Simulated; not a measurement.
Consider the formal exchange of groups at the Al–C bond: `[OH][AlH][CH2]N[SiH3]` + `CCF` → `[OH][AlH][CH2]F` + `CCN[SiH3]`.

Computed with an electronic-structure code on PBE0-D4/def2-TZVP structures; ΔE is electronic, products minus reactants. CCSD(T)/CBS is the MP2 limit (def2-TZVPP, def2-QZVPP) plus CCSD(T) − MP2 in def2-TZVPP, frozen cores. Functionals use def2-TZVPP. Each species was taken in one conformer, which may not be the lowest.

(1) Is it downhill or uphill in electronic energy at CCSD(T)/CBS, and by how much? (Best estimate.)

(2) What do these levels give: PBE0-D4, PBE, SCS-MP2/def2-TZVPP, MP2/def2-QZVPP, MP2/CBS(def2), CCSD/CBS(def2)? (Estimate.)

Largest T1 diagnostic among the species: 0.012.

## Answers

(1) The program gave: Uphill: ΔE = +19.5 kJ/mol.

(2) The calculation gave: PBE0-D4 23.2, PBE 19.0, SCS-MP2/def2-TZVPP 16.8, MP2/def2-QZVPP 20.3, MP2/CBS(def2) 20.3, CCSD/CBS(def2) 17.3 kJ/mol.

In def2-TZVPP, CCSD(T) changes the Hartree–Fock value by +12.9 kJ/mol (the triples alone add +2.3 kJ/mol) and MP2 changes it by +13.6 kJ/mol. The D4 term adds +5.5 kJ/mol with B3LYP and +2.9 kJ/mol with PBE0; it sums over pairs of atoms, weighted by their polarisabilities, and B3LYP, whose exchange is more repulsive, gets the larger term.

B3LYP here is the variant with VWN-RPA as its local correlation; programs differ in this.

Wall times of runs on species here (8 to 13 atoms): PBE0-D4/def2-TZVPP single point (4 runs), 1.6 to 10 s each; MP2/def2-QZVPP single point (4 runs), 10 to 50 s each; PBE0-D4/def2-TZVP vibrational analysis (3 runs), 30 s to 5 min each; CCSD(T)/def2-TZVPP single point (4 runs), 9.5 s to 4.9 min each. They ran on 2 to 4 threads of AMD EPYC or Arm Neoverse V1 (where recorded). Some hosts were shared, and the program was a development build.
